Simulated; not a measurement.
Ac+, 88 electrons, occupied as [Rn] 7s2 (the NIST ground configuration). Method: Dirac Kohn-Sham, PBE, spin-unpolarised, spherical densities, point nucleus; computed with a radial shooting solver on a logarithmic mesh with Libxc functionals.

Radial electron density D(r) = 4 pi r^2 rho(r):

r (bohr),D(r) (e/bohr)
0.001715,38.93
0.002362,56.37
0.003227,77.58
0.004444,101.6
0.00612,123.0
0.00836,134.8
0.01151,132.8
0.01586,122.2
0.02166,121.4
0.02983,144.5
0.04108,169.7
0.05612,158.8
0.07728,137.1
0.1064,157.6
0.1454,152.5
0.2002,102.5
0.2757,112.1
0.3767,99.18
0.5188,48.47
0.7144,34.45
0.9839,21.59
1.344,10.86
1.851,6.197
2.549,2.514
3.482,1.062
4.796,0.4453
6.604,0.07849
9.023,0.004103

D(r) has 4 maxima, at r = 0.00935, 0.0441, 0.123, 0.308 bohr, and minima at 0.0189, 0.0779, 0.220 bohr, inside which lie 2.05, 10.93, 30.19 electrons.

The calculation behind this took 0.27 s of wall time on one thread (processor not recorded).
